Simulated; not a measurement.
Harmonic frequencies (cm⁻¹) at PBE0-D4/def2-TZVP from the program: 92, 150, 186, 318, 503, 691, 716, 719, 820, 928, 934, 953, 966, 1100, 1130, 1380, 1421, 1464, 1465, 1791, 2170, 2236, 2236, 2998, 3044, 3104, 3157.

Task: Which molecule is it?
A. `C1NC[SiH2]1`
B. `C/C=N\[SiH3]`
C. `CN(C)[SiH]`
D. `C=CN[SiH3]`

Result: B.

Wall times of runs on species here: PBE0-D4/def2-TZVP vibrational analysis (4 runs), 84 s to 3.2 min each. They ran on 2 to 4 threads of various AMD EPYC, Arm Neoverse and Intel Xeon processors, plus one NVIDIA H100 GPU for one of the runs. Shared hosts and GPUs; development build.
